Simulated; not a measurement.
Bonds to the group Y in football cage [(HSn)11(YSn)O14(OH)6]2+, five-coordinate site. Isolated molecules, 0 K electronic values unless said otherwise. Each species was relaxed from one start; no search for lower structures was made at this level. In the def2 sets, heavy atoms carry core potentials. Strings in code marks are SMILES.

Quantity: electronic energy of isomers of C4H26O20Sn12 (charge +2) relative to football cage [(HSn)11(tert-butylSn)O14(OH)6]2+, five-coordinate site, in kcal/mol.

Species formed or compared: football cage [(HSn)11(n-butylSn)O14(OH)6]2+, five-coordinate site (charge +2, multiplicity 1), with this geometry (Å):

```xyz
62

Sn     1.9249    -0.0587    -0.3678
Sn     0.2579     2.7616     0.0711
Sn    -3.0001     2.7886    -0.3900
Sn    -4.6481    -0.0286     0.0227
Sn    -3.0296    -2.8608    -0.4005
Sn     0.2288    -2.8651     0.0645
O      1.1967     1.2708     1.1704
O     -1.5264     2.8534     1.1497
O     -3.8324     1.5385     1.1275
O     -3.8502    -1.6082     1.1226
O     -1.5588    -2.9443     1.1383
O      1.1819    -1.3841     1.1636
Sn     0.5647    -0.0595     2.7278
Sn    -2.3852     1.6587     2.7206
Sn    -2.4027    -1.7493     2.7148
O     -1.4066    -0.0493     1.9079
O     -0.4844     1.5441     3.7295
O     -3.2743    -0.0416     3.7048
O     -0.4844    -1.6825     3.6943
O      1.0718     1.5239    -1.4543
O     -1.2221     2.8601    -1.4716
O     -3.9509     1.2996    -1.4972
O     -3.9644    -1.3575    -1.5020
O     -1.2512    -2.9451    -1.4809
O      1.0547    -1.6304    -1.4583
Sn    -0.3627     1.6584    -3.0405
Sn    -3.3262    -0.0294    -3.0734
Sn    -0.3791    -1.7471    -3.0446
O     -1.3673    -0.0400    -2.2354
O     -2.2613     1.5561    -4.0734
O     -2.2764    -1.6217    -4.0783
O      0.5809    -0.0473    -3.9789
H      1.1008     4.2421     0.2194
H     -3.8481     4.2657    -0.5334
H     -6.3528    -0.0194     0.1444
H     -3.8923    -4.3285    -0.5508
H      1.0591    -4.3529     0.2076
H      1.9742    -0.0647     3.7104
H     -3.1013     2.8951     3.6721
H     -3.1317    -2.9766     3.6681
H     -0.1138     2.1909     4.3601
H     -4.0233    -0.0372     4.3312
H     -0.1833    -2.2218     4.4502
H      0.3418     2.8897    -4.0082
H     -4.7483    -0.0208    -4.0352
H      0.3133    -2.9809    -4.0180
H     -2.6486     2.2377    -4.6560
H     -2.6711    -2.2994    -4.6605
H      0.9707    -0.0479    -4.8746
C      4.0822    -0.0870    -0.3672
C      4.6312    -0.2449     1.0535
C      6.1713    -0.2930     1.0873
C      6.8593     0.9967     0.6389
H      4.3626    -0.9265    -1.0359
H      4.3812     0.8622    -0.8545
H      4.2789     0.5976     1.6892
H      4.2268    -1.1730     1.5104
H      6.4724    -0.5329     2.1290
H      6.5205    -1.1490     0.4692
H      7.9579     0.9168     0.7522
H      6.6650     1.2340    -0.4274
H      6.5271     1.8650     1.2454
```

Predict the electronic energy of isomers of C4H26O20Sn12 (charge +2) relative to football cage [(HSn)11(tert-butylSn)O14(OH)6]2+, five-coordinate site from B3LYP-D3(BJ)/def2-SVP // PBE-D3(BJ)/def2-SVP.

3.61 kcal/mol.
